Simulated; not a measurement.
All-electron atom: Ti+ in [Ar] 4s1 4p2 (not the ground configuration).

All-electron calculation, non-relativistic Kohn-Sham, exchange-only B88, spin-polarised, spherical densities, point nucleus; open shells are filled with parallel spins first. Program: a radial shooting solver on a logarithmic mesh with Libxc functionals.

Energy parts (eV):
part                  energy
total             -23064.647
kinetic            23064.647
electron-nucleus  -54237.736
Hartree             9207.313
exchange           -1098.872

Orbitals (lengths in bohr, moments of r in powers of bohr):
orbital  occ.  eigenvalue (eV)   <1/r>
1s up       1        -4860.036   21.53
1s down     1        -4859.902   21.53
2s up       1        -554.4457   4.490
2s down     1        -554.3162   4.490
2p up       3        -466.9839   4.428
2p down     3        -466.8291   4.428
3s up       1         -82.1866   1.421
3s down     1         -81.8038   1.422
3p up       3         -58.7061   1.311
3p down     3         -58.2645   1.315
3d up       0         -22.6318   1.038
3d down     0         -21.8317   1.065
4s up       1         -14.8681  0.4696
4p up       2         -10.1077  0.4034

The highest occupied level is 4p up at -10.108 eV. The configuration is held as typed, so some empty levels lie below it. The density falls to 0.001 e/bohr^3 at r = 4.76 bohr. Virial ratio -V/T = 2.00000. The electron density at the nucleus is 7147 e/bohr^3.

Time and hardware: the calculation behind this took 0.1 s (wall time) on one thread (processor not recorded).
